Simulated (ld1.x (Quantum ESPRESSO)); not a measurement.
# PBE RRKJ dataset for potassium, scalar-relativistic all-electron reference.

ld1.x (Quantum ESPRESSO) 7.5 was run on this input:

```
&input
   title='K', zed=19., rel=1, dft='PBE', iswitch=3,
   config='[Ar] 3d0.5 4s0.5 4p0',
   nld=3, rlderiv=4.55, eminld=-5.0, emaxld=5.0, deld=0.02
 /
 &inputp
   pseudotype=2, tm=.false., rho0=0.02, lloc=0,
   nlcc=.true., new_core_ps=.true., rcore=1.60,
   file_pseudopw='K.UPF', file_wfcaegen='ae.wfc', file_wfcncgen='nc.wfc', file_beta='beta', file_chi='chi'
 /
3
3P  2  1   6.00   0.00  1.80  1.80  0.0
3D  3  2   0.50   0.00  4.20  4.20  0.0
3S  1  0   2.00   0.00  1.75  1.75  0.0
 &test
   configts(1)='3s2 3p6 3d0.5 4s0.5 4p0'
 /
```

Command:

```bash
ld1.x < K.in > K.out
```

Resulting log (shortened: banner, matrices, multipoles, cross overlaps and the repeated all-electron block are left out):

```
Program LD1 v.7.5
     --------------------------- All-electron run ----------------------------

     K
     scalar relativistic calculation

     atomic number is 19.00
     dft =PBE   lsd =0 sic =0 latt =0  beta=0.20 tr2=1.0E-14
     Exchange-correlation= PBE
                           (   1   4   3   4   0   0   0)
     mesh =1165 r(mesh) = 100.03909 a.u. xmin = -7.00 dx = 0.01250
     1 Ry =  13.60569312 eV, c = 137.03599908

     n l     nl                  e(Ry)          e(Ha)          e(eV)
     1 0     1S 1( 2.00)      -258.9590      -129.4795     -3523.3162
     2 0     2S 1( 2.00)       -26.0503       -13.0252      -354.4325
     2 1     2P 1( 6.00)       -20.6641       -10.3320      -281.1493
     3 0     3S 1( 2.00)        -2.6715        -1.3357       -36.3473
     3 1     3P 1( 6.00)        -1.4565        -0.7282       -19.8166
     3 2     3D 1( 0.50)        -0.0281        -0.0141        -0.3826
     4 0     4S 1( 0.50)        -0.2109        -0.1055        -2.8695
     4 1     4P 1( 0.00)        -0.0923        -0.0462        -1.2565

     final scf error:  9.6E-15 reached in  40 iterations

     Etot =   -1204.085878 Ry,    -602.042939 Ha,  -16382.422956 eV

     Ekin =    1211.308833 Ry,     605.654417 Ha,   16480.696263 eV
     Encl =   -2864.187471 Ry,   -1432.093735 Ha,  -38969.255773 eV
     Eh   =     515.460454 Ry,     257.730227 Ha,    7013.196749 eV
     Exc  =     -66.667695 Ry,     -33.333847 Ha,    -907.060194 eV

     normalization and overlap integrals

     s(1S/1S) =  1.000000  <r> =   0.0811  <r2> =    0.0088  r(max) =   0.0533
     s(2S/2S) =  1.000000  <r> =   0.3876  <r2> =    0.1781  r(max) =   0.3184
     s(2P/2P) =  1.000000  <r> =   0.3505  <r2> =    0.1524  r(max) =   0.2640
     s(3S/3S) =  1.000000  <r> =   1.2687  <r2> =    1.8643  r(max) =   1.0839
     s(3P/3P) =  1.000000  <r> =   1.4339  <r2> =    2.4453  r(max) =   1.1538
     s(3D/3D) =  1.000000  <r> =   9.8727  <r2> =  126.0499  r(max) =   7.8112
     s(4S/4S) =  1.000000  <r> =   4.8497  <r2> =   27.2922  r(max) =   3.9277
     s(4P/4P) =  1.000000  <r> =   7.1019  <r2> =   59.1463  r(max) =   5.6438

     ------------------------ End of All-electron run ------------------------

     --------------------- Generating NC pseudopotential ---------------------

      Generating local pot.: lloc=0, matching radius rcloc =   1.7500

      Computing core charge for nlcc:

       r > 1.62 : true rho core
      Core charge pseudized with two Bessel functions
      Integrated core pseudo-charge :   0.53

      Wfc   3P  rcut= 1.787  Estimated cut-off energy=       56.08 Ry
      This function has    0 nodes for 0 < r <    1.787

      Wfc   3D  rcut= 4.181  Estimated cut-off energy=       13.03 Ry
      This function has    0 nodes for 0 < r <    4.181

     ------------------- End of pseudopotential generation -------------------

     Computing logarithmic derivative in   4.53502
     Message from routine compute phi:
     negative determinant

      ld=  -0.055734 f2ae  0.069751 faenor  0.434118
     Computing logarithmic derivative in   4.53502
     Computing the partial wave expansion
       no projector for channel:   0
     R is outside the sphere for l=    1 j= 0.00
     R is outside the sphere for l=    2 j= 0.00

     ---------------------- Testing the pseudopotential ----------------------

     K
     scalar relativistic calculation

     atomic number is 19.00   valence charge is  9.00
     dft =PBE   lsd =0 sic =0 latt =0  beta=0.20 tr2=1.0E-14
     mesh =1165 r(mesh) = 100.03909 xmin = -7.00 dx = 0.01250

     n l     nl             e AE (Ry)        e PS (Ry)    De AE-PS (Ry)
     1 0     3S   1( 2.00)       -2.67148       -2.67148        0.00000
     2 1     3P   1( 6.00)       -1.45649       -1.45649        0.00000
     3 2     3D   1( 0.50)       -0.02812       -0.02812       -0.00000
     2 0     4S   1( 0.50)       -0.21090       -0.21892        0.00802  !
     3 1     4P   1( 0.00)       -0.09235       -0.09305        0.00070

     eps = 8.3E-15  iter = 22

     Etot =   -1204.085878 Ry,    -602.042939 Ha,  -16382.422956 eV
     Etotps =   -56.709116 Ry,     -28.354558 Ha,    -771.566825 eV

     Ekin =      19.726488 Ry,       9.863244 Ha,     268.392539 eV
     Encl =    -108.869142 Ry,     -54.434571 Ha,   -1481.240135 eV
     Ehrt =      44.859395 Ry,      22.429697 Ha,     610.343158 eV
     Ecxc =      -8.632780 Ry,      -4.316390 Ha,    -117.454954 eV
     (Ecc =      -0.089171 Ry,      -0.044586 Ha,      -1.213239 eV)
     Epseu=      -3.793076 Ry,      -1.896538 Ha,     -51.607433 eV

     ---------------------- End of pseudopotential test ----------------------
```

ld1.x takes every shell without a wave as core, so the model core holds the 4s electrons as well and exchange and correlation see them twice. This cancels in the reference configuration, but the file is broken for other ones, and its errors say nothing about a proper core correction.

Generation and configuration tests took about 1.7 s on one core of a shared server CPU.

Transferability test of the new file with ld1.x, input:

```
&input
   title='K', zed=19., rel=1, dft='PBE', iswitch=2,
   config='[Ar] 3d0.5 4s0.5 4p0'
 /
 &test
   file_pseudo='K.UPF', nconf=8,
   configts(1)='3s2 3p6 3d0.5 4s0.5 4p0',
   configts(2)='3s2 3p6 3d0 4s1 4p0',
   configts(3)='3s2 3p6 3d0 4s0 4p0',
   configts(4)='3s2 3p6 3d0 4s0.5 4p0',
   configts(5)='3s2 3p5 3d0 4s1 4p0',
   configts(6)='3s1 3p6 3d0 4s1 4p0',
   configts(7)='3s2 3p6 3d1 4s0 4p0',
   configts(8)='3s2 3p6 3d0 4s0 4p1'
 /
```

```bash
ld1.x < K.test.in > K.test.out
```

Pseudopotential blocks of its output, shortened (energy terms left out):

```
     ---------------------- Testing the pseudopotential ----------------------

     n l     nl             e AE (Ry)        e PS (Ry)    De AE-PS (Ry)
     1 0     3S   1( 2.00)       -2.67148       -2.67148        0.00000
     2 1     3P   1( 6.00)       -1.45649       -1.45649        0.00000
     3 2     3D   1( 0.50)       -0.02812       -0.02812       -0.00000
     2 0     4S   1( 0.50)       -0.21090       -0.21892        0.00802  !
     3 1     4P   1( 0.00)       -0.09235       -0.09305        0.00070

     eps = 9.8E-15  iter = 22

     Etot =   -1204.085881 Ry,    -602.042940 Ha,  -16382.422985 eV
     Etotps =   -56.709116 Ry,     -28.354558 Ha,    -771.566831 eV

     ---------------------- End of pseudopotential test ----------------------

          ---------------------- Testing the pseudopotential ----------------------

     n l     nl             e AE (Ry)        e PS (Ry)    De AE-PS (Ry)
     1 0     3S   1( 2.00)       -2.59765       -2.58883       -0.00882  !
     2 1     3P   1( 6.00)       -1.38276       -1.37465       -0.00811  !
     3 2     3D   1( 0.00)        0.00000        0.00000        0.00000
     2 0     4S   1( 1.00)       -0.17044       -0.17248        0.00204
     3 1     4P   1( 0.00)       -0.05913       -0.05706       -0.00207

     eps = 5.0E-15  iter = 26

     Etot =   -1204.175386 Ry,    -602.087693 Ha,  -16383.640768 eV
     Etotps =   -56.801199 Ry,     -28.400599 Ha,    -772.819677 eV
     dEtot_ae =      -0.089505 Ry
     dEtot_ps =      -0.092083 Ry,   Delta E=       0.002577 Ry

     ---------------------- End of pseudopotential test ----------------------

          ---------------------- Testing the pseudopotential ----------------------

     n l     nl             e AE (Ry)        e PS (Ry)    De AE-PS (Ry)
     1 0     3S   1( 2.00)       -3.04669       -3.05265        0.00596  !
     2 1     3P   1( 6.00)       -1.82895       -1.83524        0.00629  !
     3 2     3D   1( 0.00)       -0.28002       -0.29794        0.01792  !
     2 0     4S   1( 0.00)       -0.45678       -0.50272        0.04594  !
     3 1     4P   1( 0.00)       -0.27572       -0.32807        0.05234  !

     eps = 5.0E-15  iter = 19

     Etot =   -1203.858303 Ry,    -601.929152 Ha,  -16379.326636 eV
     Etotps =   -56.470104 Ry,     -28.235052 Ha,    -768.314908 eV
     dEtot_ae =       0.227577 Ry
     dEtot_ps =       0.239012 Ry,   Delta E=      -0.011435 Ry

     ---------------------- End of pseudopotential test ----------------------

          ---------------------- Testing the pseudopotential ----------------------

     n l     nl             e AE (Ry)        e PS (Ry)    De AE-PS (Ry)
     1 0     3S   1( 2.00)       -2.80496       -2.80300       -0.00196
     2 1     3P   1( 6.00)       -1.58916       -1.58770       -0.00147
     3 2     3D   1( 0.00)       -0.11236       -0.11645        0.00409
     2 0     4S   1( 0.50)       -0.31483       -0.32796        0.01313  !
     3 1     4P   1( 0.00)       -0.17550       -0.18306        0.00756  !

     eps = 1.5E-15  iter = 23

     Etot =   -1204.054743 Ry,    -602.027371 Ha,  -16381.999332 eV
     Etotps =   -56.676913 Ry,     -28.338457 Ha,    -771.128688 eV
     dEtot_ae =       0.031138 Ry
     dEtot_ps =       0.032203 Ry,   Delta E=      -0.001065 Ry

     ---------------------- End of pseudopotential test ----------------------

          ---------------------- Testing the pseudopotential ----------------------

     n l     nl             e AE (Ry)        e PS (Ry)    De AE-PS (Ry)
     1 0     3S   1( 2.00)       -3.56091       -3.53750       -0.02341  !
     2 1     3P   1( 5.00)       -2.30865       -2.28459       -0.02405  !
     3 2     3D   1( 0.00)       -0.59983       -0.49879       -0.10104  !
     2 0     4S   1( 1.00)       -0.63218       -0.65010        0.01792  !
     3 1     4P   1( 0.00)       -0.42433       -0.42512        0.00080

     eps = 8.1E-15  iter = 29

     Etot =   -1202.343089 Ry,    -601.171544 Ha,  -16358.711095 eV
     Etotps =   -54.984381 Ry,     -27.492191 Ha,    -748.100621 eV
     dEtot_ae =       1.742792 Ry
     dEtot_ps =       1.724735 Ry,   Delta E=       0.018057 Ry

     ---------------------- End of pseudopotential test ----------------------

          ---------------------- Testing the pseudopotential ----------------------

     n l     nl             e AE (Ry)        e PS (Ry)    De AE-PS (Ry)
     1 0     3S   1( 1.00)       -3.60095       -3.58070       -0.02025  !
     2 1     3P   1( 6.00)       -2.34480       -2.32326       -0.02154  !
     3 2     3D   1( 0.00)       -0.62306       -0.50656       -0.11650  !
     2 0     4S   1( 1.00)       -0.63555       -0.65462        0.01908  !
     3 1     4P   1( 0.00)       -0.42586       -0.42708        0.00122

     eps = 8.4E-15  iter = 30

     Etot =   -1201.088869 Ry,    -600.544435 Ha,  -16341.646569 eV
     Etotps =   -53.729017 Ry,     -26.864508 Ha,    -731.020512 eV
     dEtot_ae =       2.997011 Ry
     dEtot_ps =       2.980099 Ry,   Delta E=       0.016912 Ry

     ---------------------- End of pseudopotential test ----------------------

          ---------------------- Testing the pseudopotential ----------------------

     n l     nl             e AE (Ry)        e PS (Ry)    De AE-PS (Ry)
     1 0     3S   1( 2.00)       -2.70653       -2.71159        0.00506  !
     2 1     3P   1( 6.00)       -1.49205       -1.49601        0.00396
     3 2     3D   1( 1.00)       -0.04608       -0.04467       -0.00141
     2 0     4S   1( 0.00)       -0.22758       -0.23733        0.00975  !
     3 1     4P   1( 0.00)       -0.10951       -0.10973        0.00022

     eps = 7.6E-15  iter = 26

     Etot =   -1203.994835 Ry,    -601.997418 Ha,  -16381.184247 eV
     Etotps =   -56.613013 Ry,     -28.306506 Ha,    -770.259277 eV
     dEtot_ae =       0.091046 Ry
     dEtot_ps =       0.096103 Ry,   Delta E=      -0.005058 Ry

     ---------------------- End of pseudopotential test ----------------------

          ---------------------- Testing the pseudopotential ----------------------

     n l     nl             e AE (Ry)        e PS (Ry)    De AE-PS (Ry)
     1 0     3S   1( 2.00)       -2.70644       -2.70717        0.00073
     2 1     3P   1( 6.00)       -1.48995       -1.49101        0.00106
     3 2     3D   1( 0.00)       -0.03349       -0.03154       -0.00195
     2 0     4S   1( 0.00)       -0.21941       -0.22696        0.00755  !
     3 1     4P   1( 1.00)       -0.10196       -0.10006       -0.00190

     eps = 7.1E-15  iter = 22

     Etot =   -1204.061261 Ry,    -602.030630 Ha,  -16382.088016 eV
     Etotps =   -56.680043 Ry,     -28.340022 Ha,    -771.171275 eV
     dEtot_ae =       0.024620 Ry
     dEtot_ps =       0.029073 Ry,   Delta E=      -0.004453 Ry

     ---------------------- End of pseudopotential test ----------------------
```
